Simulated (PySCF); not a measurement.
Two species compared at the same levels of theory.

First species: In(SeMe2)H3, C2H9InSe.
SMILES: `[H][In]([H])([H])<-[Se](C)C`

Second species: InEt2(SMe), C₅H₁₃InS.
SMILES: `C[CH2][In]([CH2]C)[S]C`

Levels: CAM-B3LYP/def2-SVPD for HOMO energy, LUMO energy, HOMO–LUMO gap and static isotropic polarisability; TDDFT CAM-B3LYP/def2-SVPD for lowest singlet excitation; TDA CAM-B3LYP/def2-SVPD for lowest triplet excitation (Tamm–Dancoff). Geometries: PBE0-D3(BJ)/def2-SVP. Each species is one conformer at its optimised geometry, gas phase (atoms past krypton carry core potentials, spin–orbit coupling is left out); the electronic structure was computed with PySCF and density fitting.

Values for the first species:

| Item | Value |
| --- | --- |
| HOMO energy | -8.64 eV |
| LUMO energy | 0.39 eV |
| HOMO–LUMO gap | 9.03 eV |
| Lowest singlet excitation | 5.49 eV |
| Lowest triplet excitation (Tamm–Dancoff) | 5.05 eV |
| Static isotropic polarisability | 98.9 au |

Question: Estimate the same properties for the second species, and the change in each.

Answer: 
| property | first | second | second less first |
| --- | --- | --- | --- |
| HOMO energy | -8.64 eV | -7.71 eV | +0.93 eV |
| LUMO energy | 0.39 eV | -0.16 eV | -0.55 eV |
| HOMO–LUMO gap | 9.03 eV | 7.55 eV | -1.48 eV |
| lowest singlet excitation | 5.49 eV | 4.77 eV | -0.72 eV |
| lowest triplet excitation (Tamm–Dancoff) | 5.05 eV | 4.16 eV | -0.89 eV |
| static isotropic polarisability | 98.9 au | 123.8 au | +24.9 au |

On the first: The vertical singlet–triplet gap S1 − T1 is 0.44 eV (TDDFT singlet less Tamm–Dancoff triplet; S1: HOMO→LUMO+1, weight 0.85; T1: HOMO→LUMO+1, weight 0.81). The polarisability is 14.66 Å³ as a volume (1 au = 0.148185 Å³). Atoms past krypton carry effective core potentials; spin–orbit coupling is left out.

On the second: The principal polarisabilities are 93.0, 130.0 and 148.6 au; their mean is the isotropic value. The vertical singlet–triplet gap S1 − T1 is 0.61 eV (TDDFT singlet less Tamm–Dancoff triplet; S1: HOMO−1→LUMO, weight 0.78; T1: HOMO→LUMO, weight 0.95). Atoms past krypton carry effective core potentials; spin–orbit coupling is left out.

Run times: of two timed runs behind this (TDDFT CAM-B3LYP/def2-SVPD; inputs of 13 to 20 atoms), the shorter took 2.6 min of wall time and the longer 4.7 min, on one thread of Arm Neoverse V2 or Intel Xeon at 2.5 GHz. The hosts were shared with other jobs, which can slow a run.
